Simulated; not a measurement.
Reactions of Cl$_{2}$H$_{3}$NOTi (`[NH2][Ti]([OH])([Cl])[Cl]`).

Program: an electronic-structure code. Geometries: PBE0-D4/def2-TZVP. ΔE: electronic, gas phase. CCSD(T)/CBS adds triple-zeta CCSD(T) − MP2 to the extrapolated MP2 energy (def2 sets, frozen cores). Functionals use def2-TZVPP. For Br, Se, Ti outer-core shells are correlated without core-valence functions, which leaves a few kJ/mol of doubt a bond. Scalar relativity is left out up to krypton. One conformer a species, not always the lowest.

| reaction | B2PLYP (kJ/mol) | r2SCAN-D4 (kJ/mol) | CCSD(T)/CBS(def2) (kJ/mol) |
| --- | --- | --- | --- |
| `[NH2][Ti]([OH])([Cl])[Cl]` + `[NH2][Zn][OH]` → `[OH][Ti]([OH])([Cl])[Cl]` + `[NH2][Zn][NH2]` | -26 | -29 | -21 |
| `[NH2][Ti]([OH])([Cl])[Cl]` + `Cl[SiH2][SeH]` → `[OH][Ti]([Cl])([Cl])[Cl]` + `N[SiH2][SeH]` | -39 | -39 | -31 |
| `[NH2][Ti]([OH])([Cl])[Cl]` + `O[SiH](Cl)Br` → `[NH2][Ti]([Cl])([Cl])[Cl]` + `O[SiH](O)Br` | -34 | -31 | -31 |
| `[NH2][Ti]([OH])([Cl])[Cl]` + `NC(N)(F)F` → `[OH][Ti]([F])([Cl])[Cl]` + `NC(N)(N)F` | -69 | -71 | -66 |
| `[NH2][Ti]([OH])([Cl])[Cl]` + `CSC#C[SeH]` → `C[S][Ti]([OH])([Cl])[Cl]` + `NC#C[SeH]` | 5 | 6 | 11 |
| `[NH2][Ti]([OH])([Cl])[Cl]` + `N[SiH2]B(F)F` → `[NH2][Ti]([NH2])([Cl])[Cl]` + `O[SiH2]B(F)F` | 16 | 19 | 12 |

Largest T1 diagnostic: 0.025, for `C[S][Ti]([OH])([Cl])[Cl]`, so its coupled-cluster energy is less sure.

Wall-clock times of runs on species here (6 to 11 atoms): PBE0-D4/def2-TZVPP single point (19 runs), 1.2 to 5.5 s each on 2 to 4 threads, plus one NVIDIA H100 GPU for one of the runs; PBE0-D4/def2-TZVP vibrational analysis (18 runs), 37 s to 2.6 min each on 2 to 4 threads. They ran on various AMD EPYC, Arm Neoverse and Intel Xeon processors (where recorded). Some hosts and some GPUs were shared with other jobs. The program was a development build.
